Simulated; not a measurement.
Gas-phase electronic energies from the program, PBE0-D4/def2-TZVP geometries. CCSD(T)/CBS adds triple-zeta CCSD(T) − MP2 to the extrapolated MP2 energy (def2 sets, frozen cores). This one scheme is used for every species. DFT in def2-TZVPP. B3LYP here is the variant with VWN-RPA as its local correlation; programs differ in this. HSE06 is defined as in plane-wave codes. For Ga outer-core shells are correlated without core-valence functions, which leaves a few kJ/mol of doubt a bond. Scalar relativity is left out up to krypton. One conformer a species, not always the lowest.

Consider the formal exchange of groups at a C–C bond: `OC#CC[SiH3]` + `C[O][GaH][OH]` → `C[O][Ga]([OH])[CH2][SiH3]` + `C#CO`.

`OC#CC[SiH3]`:

Cartesian coordinates in Å:
```
O 2.009 -1.372 2.099
C 1.063 -0.695 1.504
C 0.215 -0.094 0.903
C -0.782 0.608 0.121
Si -0.530 0.270 -1.721
H 1.952 -1.250 3.053
H -1.796 0.294 0.393
H -0.728 1.690 0.283
H 0.816 0.734 -2.140
H -0.657 -1.185 -1.990
H -1.563 1.001 -2.505
```

`C[O][GaH][OH]`:

Cartesian coordinates in Å:
```
C -1.241 0.556 0.684
O -0.121 -0.194 1.093
Ga 1.172 -0.677 -0.016
O 0.894 -0.110 -1.687
H -2.156 -0.013 0.881
H -1.220 0.813 -0.381
H -1.291 1.486 1.260
H 2.383 -1.503 0.477
H 1.580 -0.357 -2.310
```

`C[O][Ga]([OH])[CH2][SiH3]`:

Cartesian coordinates in Å:
```
C 2.409 -1.312 0.910
O 1.389 -1.031 -0.010
Ga -0.213 -0.395 0.463
O -0.498 -0.113 2.204
C -1.565 -0.021 -0.876
Si -1.497 1.717 -1.563
H 2.632 -0.464 1.571
H 2.172 -2.179 1.541
H 3.325 -1.546 0.359
H 0.243 -0.340 2.769
H -2.546 -0.191 -0.422
H -1.434 -0.736 -1.693
H -1.690 2.709 -0.472
H -0.173 1.969 -2.193
H -2.554 1.933 -2.588
```

`C#CO`:

```xyz
5

C    -1.019   -0.257    0.365
C     0.070    0.144    0.071
O     1.244    0.637   -0.199
H    -1.985   -0.617    0.622
H     1.690    0.093   -0.858
```

| level | ΔE (kJ/mol) | difference from CCSD(T)/CBS |
| --- | --- | --- |
| LDA (SPW92) | -15.4 | 23.4 |
| revPBE-D4 | -25.0 | 13.8 |
| BLYP-D4 | -27.5 | 11.3 |
| r2SCAN-D4 | -28.4 | 10.4 |
| B97M-V | -19.7 | 19.1 |
| PBE0-D4 | -26.1 | 12.7 |
| B3LYP-D4 | -28.0 | 10.8 |
| r2SCANh-D4 | -28.5 | 10.3 |
| HSE06-D4 | -26.1 | 12.7 |
| CAM-B3LYP-D4 | -26.3 | 12.5 |
| ωB97X-V | -27.0 | 11.8 |
| ωB97M-V | -29.7 | 9.1 |
| B2PLYP | -28.3 | 10.5 |
| PBE-QIDH | -28.6 | 10.2 |
| PBE | -22.1 | 16.7 |
| revPBE | -23.5 | 15.3 |
| BLYP | -23.0 | 15.8 |
| r2SCAN | -27.5 | 11.3 |
| PBE0 | -23.5 | 15.3 |
| B3LYP | -23.6 | 15.2 |
| r2SCANh | -27.5 | 11.3 |
| r2SCAN0 | -27.4 | 11.4 |
| HSE06 | -23.5 | 15.3 |
| BHLYP | -23.9 | 14.9 |
| CAM-B3LYP | -23.3 | 15.5 |
| LC-ωPBE | -25.6 | 13.2 |
| RPA@PBE/def2-TZVPP | -34.0 | 4.8 |
| HF/def2-SVP | -17.2 | 21.6 |
| MP2/def2-SVP | -25.2 | 13.6 |
| CCSD/def2-SVP | -23.3 | 15.5 |
| CCSD(T)/def2-SVP | -23.7 | 15.1 |
| HF/def2-TZVPP | -23.6 | 15.2 |
| MP2/def2-TZVPP | -35.3 | 3.5 |
| SCS-MP2/def2-TZVPP | -32.4 | 6.4 |
| CCSD/def2-TZVPP | -34.2 | 4.6 |
| CCSD(T)/def2-TZVPP | -35.4 | 3.4 |
| HF/def2-QZVPP | -22.6 | 16.2 |
| SCS-MP2/def2-QZVPP | -33.7 | 5.1 |
| HF/CBS(def2) | -22.5 | 16.3 |
| MP2/CBS(def2) | -38.7 | 0.1 |
| CCSD(T)/CBS | -38.8 | 0 |

Largest T1 diagnostic among the species: 0.015.

Leaving LDA and LC-ωPBE aside and taking each functional with its dispersion term where it has one, the values, not all of them listed here, spread over 10.0 kJ/mol, from BHLYP-D4 to B97M-V. LDA lies +6.7 kJ/mol from PBE without D4. At CCSD(T), def2-SVP lies +15.1 kJ/mol from the extrapolated value and def2-TZVPP +3.4 kJ/mol. The D4 term adds −4.4 kJ/mol with B3LYP and −2.6 kJ/mol with PBE0; it sums over pairs of atoms, weighted by their polarisabilities, and B3LYP, whose exchange is more repulsive, gets the larger term.

CCSD(T)/CBS has its own doubt, a few kJ/mol and more with outer-core shells, so smaller differences from it don't rank the levels.

Wall times of runs on species here (5 to 15 atoms): revPBE-D4/def2-TZVPP single point (4 runs), 0.4 to 3 s each on 2 to 4 threads, plus one NVIDIA H100 GPU for one of the runs; PBE0-D4/def2-TZVPP single point (4 runs), 0.45 to 3 s each on 2 to 4 threads, plus one NVIDIA H100 GPU for one of the runs; CAM-B3LYP-D4/def2-TZVPP single point (4 runs), 0.55 to 3.7 s each on 2 to 4 threads, plus one NVIDIA H100 GPU for one of the runs; B97M-V/def2-TZVPP single point (4 runs), 1.4 to 8.5 s each on 2 to 4 threads, plus one NVIDIA H100 GPU for one of the runs; CCSD(T)/def2-TZVPP single point (4 runs), 2.7 to 71 s each on 2 to 4 threads, plus one NVIDIA H100 GPU for 2 of the runs; PBE0-D4/def2-TZVP vibrational analysis (4 runs), 10 s to 2.4 min each on 2 to 4 threads, plus one NVIDIA H100 GPU for 2 of the runs. They ran on AMD EPYC 7R13 or Arm Neoverse V2 (where recorded). Some hosts and some GPUs were shared with other jobs. The program was a development build.
